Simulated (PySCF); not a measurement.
Compound: C₅H₉BrO.
SMILES: `C/C(=C\Br)CCO`

Torsions of this conformer, `[CH3:1]/[C:2](=[CH:3]\[Br:4])[CH2:5][CH2:6][OH:7]`: C1–C2–C5–C6 -163°, C2–C5–C6–O7 -67°, H–O7–C6–C5 -58°.

The closed-shell ground state was solved at several levels (PySCF, density fitting, gas phase). One conformer (not necessarily the lowest) at the GFN2-xTB geometry, without solvent, vibrations or thermal averaging. The calculation is non-relativistic and has no spin–orbit coupling, an omission that weighs most on bromine.

| level | basis functions | HOMO (eV) | LUMO (eV) | gap (eV) | dipole (D) |
| --- | --- | --- | --- | --- | --- |
| B3LYP/pcJ-1 (pcSseg-1 on Br) | 293 | -6.52 | 0.01 | 6.53 | 3.31 |
| PBE0/pcSseg-1 | 188 | -6.79 | 0.21 | 7.00 | 3.41 |

(1) What might B3LYP/def2-SVPD (236 basis functions) give for the same quantities?

(2) Over all these levels, which gives the widest orbital gap and which the narrowest?

(3) How far do the dipole and the HOMO energy spread over the levels?

Results:

(1) HOMO -6.61 eV, LUMO -0.23 eV, gap 6.38 eV, dipole 3.39 D.

(2) PBE0/pcSseg-1 (global hybrid, 25 % exact exchange) has the widest, 7.00 eV, and B3LYP/def2-SVPD (global hybrid, 20 % exact exchange) the narrowest, 6.38 eV. Functional and basis both differ between the two, so the spread mixes both effects.

(3) The dipole runs from 3.31 to 3.41 D (mean 3.37 D) and the HOMO from -6.79 to -6.52 eV.

Cost: 3 timed runs behind this (inputs of 16 atoms) took 54 s to 1.8 min of wall time each, on one thread of Arm Neoverse N1 or Arm Neoverse V1. For example: PBE0/pcSseg-1 NMR shielding, 54 s; TDDFT B3LYP/def2-SVPD, 1.8 min. The times give a sense of scale, and aren't a controlled comparison. The hosts were shared with other jobs, which can slow a run.
